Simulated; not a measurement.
The numbers below are computed, except where a source is named.
O4+, configuration [He] 2s1.75 3d0.25 (fractional occupations, a model configuration). Level of theory: scalar-relativistic Kohn-Sham, Wu-Cohen GGA, spin-unpolarised, spherical densities, finite nucleus; Fermi nuclear charge, rms radius 2.6991 fm (a radial shooting solver on a logarithmic mesh with Libxc functionals).

X-ray form factor f0, the Fourier transform of the density (f0(0) = 4):

| sin(theta)/lambda (1/angstrom) | f0 (electrons) |
|---|---|
| 0.05 | 3.943 |
| 0.1 | 3.788 |
| 0.15 | 3.570 |
| 0.2 | 3.323 |
| 0.25 | 3.072 |
| 0.3 | 2.831 |
| 0.4 | 2.403 |
| 0.5 | 2.068 |
| 0.6 | 1.829 |
| 0.8 | 1.550 |
| 1 | 1.387 |
| 1.25 | 1.205 |
| 1.5 | 1.021 |
| 2 | 0.692 |

The run behind this took 0.04 s of wall time on one thread (processor not recorded).
